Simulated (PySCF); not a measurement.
# Calculated properties of `CO[Si@H]([SiH3])[GeH3]`

CH10GeOSi2.
Z-matrix (Å and degrees, PBE0-D3(BJ)/def2-SVP geometry), rows numbered from 1:
```
C 
O   1  1.4004
Si  2  1.6734  1  124.15
Si  3  2.3406  2  106.44  1   176.65
Ge  3  2.3937  2  111.71  1    56.18
H   1  1.1066  2  112.20  3   -56.08
H   1  1.1057  2  111.95  3    65.39
H   1  1.1005  2  108.69  3  -175.31
H   3  1.5032  2  110.49  1   -63.61
H   4  1.4965  3  108.74  2   175.41
H   4  1.4946  3  111.34  2    55.27
H   4  1.4951  3  109.99  2   -65.78
H   5  1.5423  3  108.93  2   175.54
H   5  1.5420  3  112.74  2   -64.70
H   5  1.5411  3  110.73  2    56.60
```

**PBE0-D3(BJ)/def2-SVP geometry optimisation, gas phase (PySCF)**

* Point group: C1
* Rotational constants A, B, C: 1.813, 1.242, 0.787 GHz

wB97X-D/def2-SVPD ground state, ΔSCF and vertical TDDFT (core frozen in the response) (PySCF):

- Dipole moment: 0.98 D
- HOMO energy: -9.29 eV
- LUMO energy: 1.18 eV
- HOMO–LUMO gap: 10.47 eV
- Lowest singlet excitation: 5.98 eV (207 nm, f = 0.031)
- Strongest line among the 10 lowest singlet transitions: S3 at 6.70 eV (185 nm, f = 0.162)
- Lowest triplet excitation (Tamm–Dancoff): 5.40 eV
- Static isotropic polarisability: 110.2 au
- Vertical ionisation energy: 9.36 eV
- Electronic spatial extent ⟨r²⟩ about the centre of nuclear charge: 1443 bohr²

**B97-2/pcSseg-2 ground state and GIAO shieldings, non-relativistic (PySCF)**

- 13C chemical shifts (computed TMS as zero) by class: 57.3 (C1) ppm
- 1H chemical shifts (computed TMS as zero) by class: 5.74 (H9), 3.57 (H13/H14/H15), 3.56 (H10/H11/H12), 3.49 (H6/H7/H8) ppm
- Isotropic shieldings of nuclei other than C and H, by class: 333 (O2), 352 (Si3), 451 (Si4), 1676 (Ge5) ppm

delta-SCF UKS SCAN, pcX-2 on the ionised atom, pcseg-1 elsewhere, spin-free X2C; 2p3/2 from a spin–orbit splitting computed afterwards within the 2p shell (PySCF):

- Core binding energies: Si2p3/2 106.4 (Si4), Si2p3/2 106.8 (Si3), C1s 292.4 (C1), O1s 537.9 (O2), Si1s 1846.1 (Si4), Si1s 1846.6 (Si3) eV

Monoisotopic mass (most abundant isotopes): 167.9482 u.

The ΔSCF ionisation energy exceeds −ε(HOMO) by 0.07 eV with wB97X-D. The principal polarisabilities are 93.7, 110.2 and 126.8 au; their mean is the isotropic value. The largest Löwdin shares of the HOMO are 0.25 on Ge5, 0.24 on Si3, 0.18 on O2 and 0.11 on Si4. The vertical singlet–triplet gap S1 − T1 is 0.58 eV (TDDFT singlet less Tamm–Dancoff triplet; S1: HOMO→LUMO, weight 0.86; T1: HOMO→LUMO, weight 0.90). The dipole matches unit charges of opposite sign 0.21 Å apart (1 e·Å = 4.8032 D). With B = h/(8π²I), that is 505.379 GHz u Å² over I, the principal moments of inertia are 278.8, 407.0 and 642.6 u Å² (most abundant isotopes); the inertial defect Ic − Ia − Ib is -43.2 u Å² (zero for a rigid planar frame, negative otherwise). The polarisability is 16.33 Å³ as a volume (1 au = 0.148185 Å³), or 1.31 au for each of the 84 electrons.

One conformer (not necessarily the lowest) at the PBE0-D3(BJ)/def2-SVP geometry, without solvent or vibrations. The calculation (core ionisation apart) is non-relativistic and has no spin–orbit coupling, an omission that weighs most on germanium. Atoms bound to Ge lack the heavy atom's spin–orbit term in their shielding, so their NMR values are less reliable. NMR classes are plain means over equivalent atoms (diastereotopic ones count apart unless rotation or inversion swaps them), as if these changed places fast; in this geometry the members of some classes differ.

For the geometry optimisation (PBE0-D3(BJ)/def2-SVP), hardware: an Arm Neoverse N1 with one thread, no GPU, on a shared host. Cost: 2.1 min wall, 0.57 GiB resident at most.
